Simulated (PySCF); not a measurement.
**Bonding in `C=C1[Se]C=C[Se]1`**

C₄H₄Se₂.
SMILES with atom numbers: `[CH2:1]=[C:2]1[Se:3][CH:4]=[CH:5][Se:6]1` (hydrogens: H7, H8 on C1; H9 on C4; H10 on C5)

Geometry (PBE0-D3(BJ)/def2-SVP, Å), atoms numbered from 1 in this order:
```xyz
10
C4H4Se2 angstrom
C      2.272    0.287    0.173
C      0.943    0.119    0.222
Se     0.111   -1.565    0.548
C     -1.631   -0.868    0.445
C     -1.804    0.436    0.203
Se    -0.302    1.540   -0.028
H      2.713    1.269   -0.017
H      2.957   -0.550    0.321
H     -2.455   -1.570    0.589
H     -2.786    0.910    0.128
```

Bond orders from the PBE0/pcSseg-1 density (PySCF). Isolated species at its PBE0-D3(BJ)/def2-SVP geometry, gas phase. The calculation is non-relativistic, for selenium too.

(1) Where do the orders between heavy atoms depart from those drawn in the SMILES?

(2) Set the Mayer orders of the bonds beside their lengths.

Answers

(1) The largest departure is 0.272, at C4–C5 (drawn double, 1.728).

(2) 
| bond | drawn as | length (Å) | Mayer order |
| --- | --- | --- | --- |
| C1–C2 | double | 1.340 | 1.824 |
| C2–Se3 | single | 1.906 | 1.002 |
| Se3–C4 | single | 1.879 | 1.073 |
| C4–C5 | double | 1.338 | 1.728 |
| C5–Se6 | single | 1.879 | 1.073 |
| Se6–C2 | single | 1.906 | 1.002 |
| C1–H7 | single | 1.092 | 0.940 |
| C1–H8 | single | 1.092 | 0.940 |
| C4–H9 | single | 1.092 | 0.940 |
| C5–H10 | single | 1.092 | 0.940 |

Bonds between the same two heavy elements. C–C: lowest C4–C5 (1.728, 1.338 Å), highest C1–C2 (1.824, 1.340 Å). C–Se: lowest C2–Se3 and Se6–C2 (1.002, 1.906 Å), highest Se3–C4 and C5–Se6 (1.073, 1.879 Å). Bonds named together lie within 0.004.

Task: Sum the orders of all bonds at each heavy atom with more than one neighbour and set the sums beside the valence in the SMILES.

Result: C1 3.704 (drawn 4), C2 3.828 (drawn 4), Se3 2.075 (drawn 2), C4 3.741 (drawn 4), C5 3.741 (drawn 4), Se6 2.075 (drawn 2). Orders between atoms that aren't bonded are not in these sums.

Mayer orders depend on the basis set.

The PBE0/pcSseg-1 NMR shielding run behind this (10 atoms in its input) took 20 s on one thread (processor not recorded).
